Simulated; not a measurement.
Values are calculated unless marked as measured or tabulated.
Species: Hs IV. Configuration: [Rn] 5f14 6d2 7s1 7d2 (not the ground configuration).

Code: a radial shooting solver on a logarithmic mesh with Libxc functionals. Model: scalar-relativistic Kohn-Sham, LDA (Slater exchange, Perdew-Wang correlation), spin-unpolarised, spherical densities, finite nucleus; Fermi nuclear charge, rms radius 5.97 fm (estimated from 0.836 A^(1/3) + 0.57 fm).

Energy parts (eV):
| part | energy |
|---|---|
| total | -1156514.85 |
| kinetic | 1484687.32 |
| electron-nucleus | -3037003.21 |
| Hartree | 412531.71 |
| exchange-correlation | -16730.68 |

Orbitals (lengths in bohr, moments of r in powers of bohr; <r^-3> diverges for s and p1/2; r(max) is where P^2 peaks):
| orbital | occ. | eigenvalue (eV) | <1/r> | <r> | r(max) | <r^-3> |
|---|---|---|---|---|---|---|
| 1s | 2 | -174045.7 | 170.4 | 0.01052 | 0.005810 | - |
| 2s | 2 | -34838.24 | 40.27 | 0.04411 | 0.03685 | - |
| 2p | 6 | -26868.60 | 29.84 | 0.04359 | 0.03348 | 97360 |
| 3s | 2 | -9268.511 | 14.49 | 0.1147 | 0.1060 | - |
| 3p | 6 | -7129.768 | 11.65 | 0.1232 | 0.1133 | 25210 |
| 3d | 10 | -5724.828 | 10.55 | 0.1133 | 0.09359 | 2337 |
| 4s | 2 | -2618.084 | 6.350 | 0.2450 | 0.2349 | - |
| 4p | 6 | -1924.704 | 5.265 | 0.2721 | 0.2599 | 7194 |
| 4d | 10 | -1389.884 | 4.725 | 0.2809 | 0.2625 | 625.3 |
| 4f | 14 | -877.6516 | 4.376 | 0.2679 | 0.2218 | 146.4 |
| 5s | 2 | -683.3405 | 2.996 | 0.4871 | 0.4704 | - |
| 5p | 6 | -454.4658 | 2.481 | 0.5599 | 0.5345 | 2001 |
| 5d | 10 | -263.3307 | 2.106 | 0.6367 | 0.5903 | 150.7 |
| 5f | 14 | -88.0536 | 1.636 | 0.7960 | 0.6695 | 23.62 |
| 6s | 2 | -149.7001 | 1.328 | 1.019 | 0.9511 | - |
| 6p | 6 | -90.9101 | 1.036 | 1.261 | 1.151 | 375.6 |
| 6d | 2 | -44.2979 | 0.7470 | 1.703 | 1.487 | 18.57 |
| 6f | 0 | -15.5738 | 0.3794 | 3.239 | 2.761 | 0.9792 |
| 7s | 1 | -41.1722 | 0.5716 | 2.245 | 2.080 | - |
| 7p | 0 | -27.7058 | 0.4424 | 2.866 | 2.655 | 70.29 |
| 7d | 2 | -16.4704 | 0.3194 | 3.976 | 3.747 | 3.676 |

The highest occupied level is 7d at -16.470 eV. The configuration is held as typed, so some empty levels lie below it. Summed over all electrons, <r^2> = 80.87 bohr^2, which gives a Langevin (diamagnetic) susceptibility term of -64 x 10^-6 cm^3/mol. The density falls to 0.001 e/bohr^3 at r = 5.22 bohr. The electron density at the nucleus is 2.807e+07 e/bohr^3 (large components only).

Run time: the run behind this took 0.28 s on one thread of Arm Neoverse N1. The host was shared with other jobs.
